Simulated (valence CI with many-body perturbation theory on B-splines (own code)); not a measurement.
# Energy levels of At XXXVII

Calculated by configuration interaction combined with many-body perturbation theory (CI+MBPT): three valence electrons over a frozen Dirac-Fock core [Kr] 4d10, radial functions for each j: 7 s, 7 p, 7 d, 7 f, 4 g, 2 h, with the one-electron correlation potential Σ1 (screened to all orders), the two-electron term Σ2, the three-electron term Σ3, Breit, model QED; selected single and double excitations, second order for the rest, scaled by the run's own slope (own B-spline code, finite nucleus).

The last digits are not significant, and no measured levels were compared; by estimate large intervals hold to a few tenths of a per cent, small ones and those within an open d or f shell to about a per cent. Excitations out of the core, of the other parity, are not computed and may begin above about 211 eV (a cautious bound); beyond it only levels of the ground parity were kept, without lifetimes.

Levels 46 to 90 of 94, with energies above the lowest level, (4f5/2^3) J=9/2. "Leading %" is the weight of the configuration and term that name the level; weights of strongly mixed levels are sums over their largest components and can fall short. In the jj column 3d3/2^4 stands for four electrons in 3d with j = 3/2.

```tsv
No.	Configuration	Term	J	E (eV)	Leading %	Leading jj	g
46	4f2 5p	4I°	11/2	346.22	52	4f5/2 4f7/2 5p1/2 (100 %)	0.997
47	4f2 5p	4H°	9/2	346.45	35	4f5/2 4f7/2 5p1/2 (100 %)	1.048
48	4f2 5p	4G°	7/2	347.88	34	4f5/2 4f7/2 5p1/2 (99 %)	1.039
49	4f2 5p	4F°	5/2	348.42	38	4f5/2 4f7/2 5p1/2 (100 %)	1.133
50	4f2 5p	2H°	9/2	348.49	36	4f5/2 4f7/2 5p1/2 (99 %)	1.033
51	4f2 5p	2F°	7/2	349.20	36	4f5/2 4f7/2 5p1/2 (99 %)	1.095
52	4f2 5p	4D°	1/2	350.55	47	4f5/2^2 5p1/2 (92 %)	0.671
53	4f2 5p	2I°	13/2	351.93	38	4f5/2 4f7/2 5p1/2 (74 %)	1.072
54	4f2 5p	4G°	11/2	352.16	41	4f5/2 4f7/2 5p1/2 (66 %)	1.145
55	4f2 5p	2D°	3/2	353.26	29	4f5/2 4f7/2 5p1/2 (91 %)	1.229
56	4f2 5p	2F°	5/2	353.75	33	4f5/2 4f7/2 5p1/2 (92 %)	1.065
57	4f2 5p	4P°	1/2	355.46	46	4f5/2 4f7/2 5p1/2 (100 %)	1.733
58	4f2 5p	4D°	3/2	356.59	50	4f5/2 4f7/2 5p1/2 (99 %)	1.265
59	4f2 5p	2F°	7/2	357.75	33	4f7/2^2 5p1/2 (100 %)	1.188
60	4f2 5p	2G°	9/2	358.28	35	4f7/2^2 5p1/2 (100 %)	1.081
61	4f2 5p	2H°	11/2	358.84	45	4f7/2^2 5p1/2 (66 %)	1.065
62	4f2 5p	2K°	13/2	359.25	43	4f7/2^2 5p1/2 (74 %)	1.030
63	4f2 5p	2P°	3/2	363.53	29	4f7/2^2 5p1/2 (96 %)	1.382
64	4f2 5p	2F°	5/2	363.79	35	4f7/2^2 5p1/2 (96 %)	1.122
65	4f2 5p	2P°	1/2	374.78	86	4f7/2^2 5p1/2 (92 %)	0.662
66	4f2 5p	4H°	7/2	399.65	39	4f5/2^2 5p3/2 (99 %)	0.848
67	4f2 5p	2H°	9/2	399.82	33	4f5/2^2 5p3/2 (97 %)	0.911
68	4f2 5p	4G°	5/2	401.73	77	4f5/2^2 5p3/2 (99 %)	0.646
69	4f2 5p	2I°	11/2	401.74	38	4f5/2^2 5p3/2 (97 %)	0.989
70	4f2 5p	4D°	1/2	403.38	74	4f5/2^2 5p3/2 (95 %)	0.188
71	4f2 5p	4F°	3/2	403.57	34	4f5/2^2 5p3/2 (94 %)	0.857
72	4f2 5p	2G°	7/2	404.93	32	4f5/2^2 5p3/2 (94 %)	0.997
73	4f2 5p	4F°	5/2	405.24	38	4f5/2^2 5p3/2 (89 %)	0.974
74	4f2 5p	4G°	9/2	408.28	40	4f5/2 4f7/2 5p3/2 (100 %)	1.038
75	4f2 5p	4H°	11/2	408.45	47	4f5/2 4f7/2 5p3/2 (98 %)	1.063
76	4f2 5p	4I°	13/2	409.59	71	4f5/2 4f7/2 5p3/2 (98 %)	1.111
77	4f2 5p	4G°	7/2	410.23	44	4f5/2 4f7/2 5p3/2 (100 %)	1.008
78	4f2 5p	4G°	11/2	410.79	43	4f5/2 4f7/2 5p3/2 (94 %)	1.133
79	4f2 5p	2F°	7/2	410.94	35	4f5/2 4f7/2 5p3/2 (98 %)	1.086
80	4f2 5p	4D°	3/2	410.94	53	4f5/2 4f7/2 5p3/2 (97 %)	0.986
81	4f2 5p	2G°	9/2	411.25	36	4f5/2 4f7/2 5p3/2 (98 %)	1.137
82	4f2 5p	2F°	5/2	411.33	38	4f5/2 4f7/2 5p3/2 (99 %)	1.071
83	4f2 5p	4G°	9/2	411.81	54	4f5/2 4f7/2 5p3/2 (98 %)	1.120
84	4f2 5p	2F°	5/2	412.10	42	4f5/2 4f7/2 5p3/2 (97 %)	0.987
85	4f2 5p	2G°	7/2	412.91	35	4f5/2 4f7/2 5p3/2 (98 %)	1.046
86	4f2 5p	4P°	3/2	414.00	29	4f5/2^2 5p3/2 (71 %)	1.481
87	4f2 5p	2I°	13/2	414.14	55	4f5/2 4f7/2 5p3/2 (80 %)	1.103
88	4f2 5p	2H°	11/2	414.51	46	4f5/2 4f7/2 5p3/2 (78 %)	1.105
89	4f2 5p	2S°	1/2	415.04	34	4f5/2 4f7/2 5p3/2 (94 %)	1.400
90	4f2 5p	4I°	15/2	415.17	78	4f5/2 4f7/2 5p3/2 (59 %)	1.166
```

Where two levels of one J and parity lie close, their mixing, g and order are uncertain.

The run behind this took 68 s of wall time on one thread of Intel Xeon at 2.3 GHz. The host was shared with other jobs, which can slow a run.
